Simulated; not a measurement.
`BCB` + `BNC` → `BCN(B)C` + BH₃  (substitution at a C–B bond)

Gas-phase electronic energies from the program, PBE0-D4/def2-TZVP geometries. CBS: MP2 limit from def2 TZ/QZ plus the TZ coupled-cluster correction, frozen cores. This one scheme is used for every species. DFT in def2-TZVPP. B3LYP here is the variant with VWN-RPA as its local correlation; programs differ in this. One conformer a species, not always the lowest.

`BCB`:

```xyz
9

B    -0.626    0.579   -0.970
C     0.008    0.451    0.439
B     0.535   -0.996    0.623
H     0.047    0.399   -1.943
H    -1.786    0.842   -1.109
H    -0.606    0.824    1.257
H     0.944    1.029    0.333
H     0.106   -1.710    1.483
H     1.378   -1.419   -0.113
```

`BNC`:

```xyz
9

B     0.671    0.218    1.219
N     0.113    0.513   -0.012
C    -0.554   -0.405   -0.905
H     0.615   -0.908    1.626
H     1.192    1.097    1.842
H     0.157    1.459   -0.357
H    -0.558   -1.398   -0.455
H    -1.591   -0.107   -1.087
H    -0.045   -0.468   -1.871
```

`BCN(B)C`:

```xyz
14

B     0.258    1.929   -0.803
C     0.756    0.615   -0.152
N    -0.214   -0.392    0.230
B    -1.482   -0.076    0.690
C     0.303   -1.743    0.208
H     1.009    2.859   -0.853
H    -0.797    1.988   -1.357
H     1.494    0.770    0.647
H     1.372    0.236   -0.998
H    -2.215   -0.958    1.033
H    -1.809    1.075    0.750
H     1.180   -1.837    0.859
H     0.610   -2.028   -0.805
H    -0.462   -2.438    0.551
```

BH₃:

Z-matrix (Å, degrees):
```
B
H 1 1.193
H 1 1.193 2 120.0
H 1 1.193 2 120.0 3 180.0
```

CCSD(T)/CBS gives +1.00 eV.

Q: Another level gave +1.09 eV. Which?
A. PBE/def2-TZVPP
B. SCS-MP2/def2-TZVPP
C. B3LYP-D4/def2-TZVPP
D. PBE-D4/def2-TZVPP

A: D. PBE-D4 1.09, SCS-MP2/def2-TZVPP 0.96, B3LYP-D4 1.01, PBE 1.14 eV.

Largest T1 diagnostic among the species: 0.013.

The D4 term adds −0.08 eV with B3LYP and −0.05 eV with PBE0; it sums over pairs of atoms, weighted by their polarisabilities, and B3LYP, whose exchange is more repulsive, gets the larger term.

CCSD(T)/CBS has its own doubt, a few kJ/mol and more with outer-core shells, so smaller differences from it don't rank the levels.

Wall times of runs on species here (4 to 14 atoms): PBE0-D4/def2-TZVPP single point (4 runs), 0.45 to 2.3 s each; PBE-D4/def2-TZVPP single point (4 runs), 0.65 to 2.7 s each; B3LYP-D4/def2-TZVPP single point (4 runs), 0.55 to 3.8 s each; PBE0-D4/def2-TZVP relaxation (4 runs), 2 to 22 s each; CCSD(T)/def2-TZVPP single point (4 runs), 0.85 s to 2.6 min each; PBE0-D4/def2-TZVP vibrational analysis (3 runs), 3.5 to 60 s each. They ran on 2 to 4 threads of Arm Neoverse V1 or Arm Neoverse V2 (where recorded). Some hosts were shared, and the program was a development build.
